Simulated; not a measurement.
One change: `C=[CH][Al]([F])[F]` becomes `C[CH2][Al]([F])[F]`.

PBE0-D4/def2-TZVP geometries, multiplicity 1. Each molecule was computed in one conformer, which needn't be the lowest.

| property | `C=[CH][Al]([F])[F]` |
| --- | --- |
| size of the dipole moment (PBE/def2-TZVPP) / D | 2.33 |
| HOMO energy (B3LYP/def2-TZVPP) / eV | -8.32 |
| HOMO–LUMO gap (B3LYP/def2-TZVPP) / eV | 6.73 |
| HOMO energy (PBE/def2-TZVPP) / eV | -7.46 |
| HOMO energy (PBE0/def2-TZVPP) / eV | -8.57 |
| size of the dipole moment (B3LYP/def2-TZVPP) / D | 2.37 |

Q: Give the same properties after the change, and the shifts. (Best estimate.)

A: Computed: 
```
                                        property  `C[CH2][Al]([F])[F]`  shift
  size of the dipole moment (PBE/def2-TZVPP) / D                  2.32  -0.01
             HOMO energy (B3LYP/def2-TZVPP) / eV                 -8.31   0.01
           HOMO–LUMO gap (B3LYP/def2-TZVPP) / eV                  7.45   0.72
               HOMO energy (PBE/def2-TZVPP) / eV                 -7.19   0.27
              HOMO energy (PBE0/def2-TZVPP) / eV                 -8.50   0.07
size of the dipole moment (B3LYP/def2-TZVPP) / D                  2.34  -0.03
```

With PBE0 the HOMO rises by 0.07 eV and the LUMO rises by 0.84 eV, so the gap widens by about 0.77 eV. PBE moves the HOMO by 0.27 eV and ωB97M-V by 0.07 eV. The zero-point energy changes by 59.2 kJ/mol with +6 modes. Dipoles are sizes alone; their direction can turn.

B3LYP here is the variant with VWN-RPA as its local correlation; programs differ in this.

Positive LUMOs are unbound, so they and the gaps depend on the basis.

Wall times of runs on species here (8 to 10 atoms): PBE0-D4/def2-TZVPP single point (2 runs), 1.9 to 3 s each; B97M-V/def2-TZVPP single point (2 runs), 6.5 to 8.5 s each; wB97M-V/def2-TZVPP single point (2 runs), 7.5 to 10 s each; PBE0-D4/def2-TZVP relaxation (2 runs), 14 to 22 s each; PBE0-D4/def2-TZVP vibrational analysis (2 runs), 89 s to 1.9 min each. They ran on 2 to 4 threads of Arm Neoverse V2 (where recorded). Some hosts were shared with other jobs. The program was a development build.
